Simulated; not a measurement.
Cf LXIII, 36 electrons, occupied as [Kr] (the NIST ground configuration).

Calculated with a radial shooting solver on a logarithmic mesh with Libxc functionals: non-relativistic Kohn-Sham, PBE, spin-polarised, spherical densities, point nucleus; relativity is left out, which matters for an element this heavy.

Energy parts (eV):
| part | energy |
|---|---|
| total | -724673.04 |
| kinetic | 724616.69 |
| electron-nucleus | -1564805.29 |
| Hartree | 124529.95 |
| exchange-correlation | -9014.40 |

Orbitals (lengths in bohr, moments of r in powers of bohr; <r^-3> diverges for s and p1/2; r(90%) holds 90 % of the orbital's charge):
\begin{tabular}{lrrrrrr}
orbital & occ. & eigenvalue (eV) & <r^4> & <r^-3> & <1/r> & r(90%) \\ \hline
1s & 2 & -118233.2 & 2.540e-07 & - & 97.44 & 0.0274 \\
2s & 2 & -23784.72 & 0.00003900 & - & 23.21 & 0.0983 \\
2p & 6 & -23184.30 & 0.00002407 & 34360 & 23.24 & 0.0872 \\
3s & 2 & -8648.413 & 0.001127 & - & 9.387 & 0.227 \\
3p & 6 & -8364.942 & 0.0009626 & 8238 & 9.347 & 0.219 \\
3d & 10 & -7848.794 & 0.0005934 & 1507 & 9.274 & 0.195 \\
4s & 2 & -4322.752 & 0.01398 & - & 4.839 & 0.422 \\
4p & 6 & -4191.882 & 0.01338 & 2878 & 4.795 & 0.418 \\
\end{tabular}

The highest occupied level is 4p at -4191.9 eV. The electron density at the nucleus is 6.818e+05 e/bohr^3. Virial ratio -V/T = 2.00008.

The run behind this took 0.14 s (wall time) on one thread (processor not recorded).
